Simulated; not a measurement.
The protactinium ion Pa12+, configuration [Xe] 4f14 5d10 6s1 (the NIST ground configuration).

Method: non-relativistic Kohn-Sham, LDA (Slater exchange, Perdew-Wang correlation), spin-unpolarised, spherical densities, point nucleus; relativity is left out, which matters for an element this heavy; computed with a radial shooting solver on a logarithmic mesh with Libxc functionals.

Energy parts (hartree):
part                       energy
total                 -24966.5501
kinetic                24959.8950
electron-nucleus      -58721.1231
Hartree                 9205.8016
exchange-correlation    -411.1236

Orbitals (lengths in bohr, moments of r in powers of bohr; r(90%) holds 90 % of the orbital's charge):
orbital  occ.  eigenvalue (hartree)  r(90%)      <r^2>
1s          2             -3612.917  0.0295  0.0003692
2s          2             -630.4229   0.107   0.005675
2p          6             -610.0257  0.0946   0.004166
3s          2             -163.0040   0.252    0.03427
3p          6             -153.0254   0.244    0.03127
3d         10             -134.3241   0.220    0.02368
4s          2             -45.53487   0.528     0.1549
4p          6             -40.95325   0.533     0.1556
4d         10             -32.40384   0.542     0.1550
4f         14             -20.58178   0.549     0.1474
5s          2             -14.74505    1.07     0.6478
5p          6             -12.96681    1.12     0.7033
5d         10              -9.84276    1.25     0.8552
6s          1              -6.64507    2.02      2.371
6p          0              -5.98065    2.15      2.657
7s          0              -3.82623    3.32      6.504

The highest occupied level is 6s at -180.82 eV. The electron density at the nucleus is 5.43e+05 e/bohr^3. For comparison, the ionisation energy in NIST's Atomic Spectra Database is 203 eV (theoretical). In exact Kohn-Sham theory the highest level is minus the ionisation energy, but local and semilocal functionals leave it too shallow, through self-interaction and a potential that decays too fast; potentials with the right tail come closer. The density falls to 0.001 e/bohr^3 at r = 2.47 bohr. Summed over all electrons, <r^2> = 21.82 bohr^2, which gives a Langevin (diamagnetic) susceptibility term of -17.3 x 10^-6 cm^3/mol. Virial ratio -V/T = 2.00027.

Beside tabulated values, note that spin-unpolarised runs miss the spin-polarisation part of the exchange energy of open shells.

Run time: the calculation behind this took 0.12 s of wall time on one thread (processor not recorded).
